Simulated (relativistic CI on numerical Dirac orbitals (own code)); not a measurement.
## One change at a time: Ts⁷⁰⁺

Base calculation: Dirac-Coulomb-Breit CI, KLI orbitals optimised for each configuration, model QED (radiative potential, 1s self-energy scaled to tabulated hydrogen-like ionisation energies up to Z = 110 and extrapolated), unscaled Slater integrals.

Configuration list (outside the closed core [Ar] 3d10): 4s2 4p6 4d10 4f, 4s2 4p6 4d9 4f2, 4s2 4p6 4d10 5s, 4s2 4p5 4d10 4f2, 4s2 4p4 4d10 4f3, 4s2 4p6 4d10 5p, 4s2 4p6 4d9 4f 5s, 4s2 4p6 4d8 4f2 5s, 4s 4p6 4d10 4f2, 4s2 4p6 4d9 5s2, 4s2 4p6 4d10 5d, 4s2 4p6 4d9 4f 5p, 4s2 4p6 4d10 5f, 4s2 4p6 4d9 5s 5p, 4s2 4p6 4d8 4f 5s2, 4s2 4p6 4d10 5g. Levels of other configurations are missing.

Variants: (1) valence Slater integrals scaled by 0.9; (2) non-relativistic limit. Shifts of the energy above 4s2 4p6 4d10 4f 2F°_5/2, in eV, for the lowest level and the first level of each name with at least 55 % of one term (blank where a level changes its place among those of its configuration and J or its character, or is not in the variant):

```csv
Level,Base,Δ(1),Δ(2)
4s2 4p6 4d10 4f 2F°_5/2,0.000,0.000,0.000
4s2 4p6 4d10 4f 2F°_7/2,59.021,-0.001,-59.021
4s2 4p6 4d9 4f2 4F_3/2,411.220,+2.058,-19.611
4s2 4p6 4d9 4f2 4K_15/2,471.094,+1.491,-69.730
4s2 4p6 4d9 4f2 2L_17/2,479.555,+0.611,
4s2 4p6 4d9 4f2 2K_15/2,495.900,-0.862,-85.864
4s2 4p6 4d9 4f2 2I_13/2,498.125,,
4s2 4p6 4d9 4f2 4K_17/2,529.550,+1.322,
4s2 4p6 4d9 4f2 2F_7/2,533.910,+1.092,
4s2 4p6 4d9 4f2 4I_15/2,540.191,+0.245,-129.434
```

At this charge energies of transitions that change n are usually good to better than 1 %, and those within a shell (Δn = 0) to a few per cent.

Ionisation energy from the two ground configurations alone: base 5003.05 eV.

LS names give the leading component of a level, which can be under half, so a name can repeat, a term be missing and a line seem to break the LS rules.

Cost: 3 timed runs behind this needed 0.86 to 1.2 s of wall time each, on one thread (processor not recorded).
